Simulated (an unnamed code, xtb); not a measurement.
Relative energy of two isomers of C3H7BF2O2

Structure X: `OB(O)CCC(F)F`, a singlet. Structure Y: `C[C@H](B(O)O)C(F)F`, a singlet. Both are isolated molecules in the gas phase, relaxed with B3LYP-D3(BJ)/def2-SVP, each in the lowest conformer that the search found.

X (Å):

```xyz
15

C     0.9905   -0.4004    1.4035
C    -0.2649   -0.9971    0.7645
C    -0.7800   -2.2146    1.4926
B     1.5196    0.9191    0.7065
F    -1.8797   -2.7144    0.8636
F     0.1673   -3.2000    1.5010
O     0.6550    1.6638   -0.0353
O     2.8058    1.3713    0.8326
H     1.0764    2.4568   -0.3941
H     3.3719    0.7902    1.3531
H     0.7835   -0.1448    2.4625
H     1.7848   -1.1663    1.4414
H    -0.0707   -1.3002   -0.2776
H    -1.0748   -0.2522    0.7293
H    -1.0531   -2.0092    2.5448
```

Y (Å):

```yaml
atoms:
  - { symbol: C, position_ang: [-0.6832, -0.9104, 1.4381] }
  - { symbol: C, position_ang: [-1.4488, -0.3634, 0.2159] }
  - { symbol: C, position_ang: [-1.2911, 1.1342, 0.0884] }
  - { symbol: B, position_ang: [-0.9848, -1.1394, -1.0996] }
  - { symbol: F, position_ang: [0.0319, 1.4557, -0.1804] }
  - { symbol: F, position_ang: [-1.6107, 1.7807, 1.2401] }
  - { symbol: O, position_ang: [-1.6580, -2.2721, -1.4367] }
  - { symbol: O, position_ang: [0.0706, -0.7434, -1.8651] }
  - { symbol: H, position_ang: [-0.8422, -1.9941, 1.5357] }
  - { symbol: H, position_ang: [0.3987, -0.7322, 1.3377] }
  - { symbol: H, position_ang: [-1.0190, -0.4255, 2.3667] }
  - { symbol: H, position_ang: [-2.5265, -0.5534, 0.3558] }
  - { symbol: H, position_ang: [-1.2734, -2.7016, -2.2133] }
  - { symbol: H, position_ang: [0.4875, 0.0614, -1.5259] }
  - { symbol: H, position_ang: [-1.8957, 1.5739, -0.7240] }
```

Question: Which of the two would you expect CCSD(T)/def2-SVP + ΔMP2/def2-TZVPP electronic energies to favour?

Answer: Too close to call at this level: CCSD(T)/def2-SVP + ΔMP2/def2-TZVPP gives E(Y) − E(X) = −0.033 eV.

Level by level:

| level | geometry | E(Y) − E(X) (eV) | departure from the last row (eV) | job, with rough time for the two |
| --- | --- | --- | --- | --- |
| GFN2-xTB | GFN2-xTB | −0.058 | −0.025 | optimisation |
| HF/STO-3G | GFN2-xTB | −0.027 | +0.007 | single point, 0.44 s |
| r2SCAN-D4/def2-SVP | GFN2-xTB | −0.087 | −0.054 | single point, 4.1 s |
| B3LYP-D3(BJ)/def2-SVP | B3LYP-D3(BJ)/def2-SVP | −0.109 | −0.076 | optimisation, 89 s |
| HF/def2-SVP | B3LYP-D3(BJ)/def2-SVP | +0.013 | +0.047 | part of the CCSD(T) run |
| MP2/def2-SVP | B3LYP-D3(BJ)/def2-SVP | −0.107 | −0.074 | part of the CCSD(T) run |
| CCSD(T)/def2-SVP | B3LYP-D3(BJ)/def2-SVP | −0.101 | −0.068 | single point |
| CCSD(T)/def2-SVP + ΔMP2/def2-TZVPP | B3LYP-D3(BJ)/def2-SVP | −0.033 |  | single point, 2.1 min |

As drawn, both hold the same kinds of bond in the same numbers. Structure X has 0 methyl groups, Y 1.

The largest departure from CCSD(T)/def2-SVP + ΔMP2/def2-TZVPP is that of B3LYP-D3(BJ)/def2-SVP, 0.076 eV. The last row adds to CCSD(T) the change of the MP2 difference between the two basis sets, here +0.068 eV.

With thermal terms from frequencies at re-optimised GFN2-xTB minima (ideal gas, soft modes damped towards free rotors, one conformer each, 298.15 K, 1 atm): on the last row, ΔE + ΔZPE = −0.026, ΔH = −0.027, ΔG = −0.002 eV.

The correlated steps freeze 8 core orbitals. Mirror images aren't counted in ΔG. Programs: unnamed code, xtb 6.7.1; the last row on 4 threads of Arm Neoverse V1 on a shared host.

Wall-clock times with 15 atoms in the input: unnamed code (10 runs), 0.22 to 59 s each. They ran on 4 threads of Arm Neoverse V1. The times give a sense of scale. The machines were shared, and the unnamed code was a development build.
